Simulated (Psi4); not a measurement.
BeCl2, singlet, geometry from GFN2-xTB (such geometries of metal compounds can be far from the true shape), with bond 3-1 at 1.5 times its length.

Input for Psi4:
```
memory 2 GB

molecule mol {
0 1
  Be    0.000000    0.000000    0.000000
  Cl    0.000000    0.000000    1.762966
  Cl    0.000000    0.000000   -2.644449
}

set basis 6-31g**
set reference rhf
set stability_analysis check
set scf_type pk

energy('scf')
print_variables()
```

### Question
Estimate the dipole moment that HF/6-31G** (Psi4 1.11) returns for this input.

### Answer
4.26 D

### Question
Work out the nuclear repulsion energy from the coordinates in the input. It depends only on the nuclear charges and positions, not on the method or basis.

### Answer
68.7173 Eh
